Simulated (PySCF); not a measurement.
# Relativistic effects on the NMR shieldings of Tc(PH2)(CO)5 (SMILES [O+]#[C-]->[Tc]([PH2])(<-[C-]#[O+])(<-[C-]#[O+])(<-[C-]#[O+])<-[C-]#[O+])

Geometry:
| atom | x (Å) | y (Å) | z (Å) |
| --- | --- | --- | --- |
| Tc1 | -0.001 | -0.149 | -0.347 |
| P2 | -0.003 | -0.128 | 2.236 |
| H3 | 1.027 | 0.847 | 2.437 |
| H4 | -1.036 | 0.844 | 2.436 |
| C5 | 0.001 | -0.142 | -2.294 |
| O6 | 0.003 | -0.119 | -3.438 |
| C7 | 1.979 | -0.177 | -0.205 |
| O8 | 3.113 | -0.192 | -0.094 |
| C9 | -1.982 | -0.117 | -0.211 |
| O10 | -3.115 | -0.096 | -0.102 |
| C11 | 0.026 | 1.825 | -0.142 |
| O12 | 0.042 | 2.953 | 0.018 |
| C13 | -0.029 | -2.132 | -0.189 |
| O14 | -0.044 | -3.263 | -0.062 |

Calculated values (PySCF integrals, density fitting): GIAO shieldings, PBE0/pcSseg-1 (x2c-TZVPall-2c with s functions decontracted on Tc), no solvent, finite nuclei, structure from PBE0-D3(BJ)/def2-SVP.

Equivalent atoms are averaged.

Isotropic shieldings, spin-free X2C:
```tsv
atoms	σ (ppm)
Tc1	791
O6	-82.1
O8/O10/O12/O14	-102.8
C5	-31.8
C7/C9/C11/C13	-37.7
H3/H4	30.33
```

(1) Give the shieldings of the two-component calculation and the changes.

(2) How much does spin–orbit coupling lower the total energy, and what happens to the HOMO–LUMO gap?

Results:

(1) 
```json
{"atoms": "Tc1", "place against the nearest atom past Zn": "itself", "spin change": "+493", "σ, full (ppm)": "1284"}
{"atoms": "O6", "place against the nearest atom past Zn": "2 bonds away", "spin change": "+0.5", "σ, full (ppm)": "-81.6"}
{"atoms": "O8/O10/O12/O14", "place against the nearest atom past Zn": "2 bonds away", "spin change": "+1.0", "σ, full (ppm)": "-101.8"}
{"atoms": "C5", "place against the nearest atom past Zn": "bonded", "spin change": "+8.9", "σ, full (ppm)": "-22.9"}
{"atoms": "C7/C9/C11/C13", "place against the nearest atom past Zn": "bonded", "spin change": "+8.3", "σ, full (ppm)": "-29.4"}
{"atoms": "H3/H4", "place against the nearest atom past Zn": "2 bonds away", "spin change": "+0.25", "σ, full (ppm)": "30.58"}
```

Spin change: spin–orbit X2C less spin-free X2C; at a heavy nucleus it also holds the spin-dependent field terms, which shield all compounds of the element alike (a few ppm at F already). Among H and C the largest spin change is at C5 (bonded): shielded by 8.9 ppm, so its chemical shift falls against a spin-free estimate.

(2) With screened-nuclear spin–orbit coupling the energy falls by 8.4 eV, nearly all of it in the cores of the heavy atoms; the gap goes from 4.89 to 4.88 eV.

Run times: of two timed runs behind this (inputs of 14 atoms), the shorter needed 1.9 min of wall time and the longer 6.3 min, on one thread of AMD EPYC 9R14. The hosts were shared with other jobs.
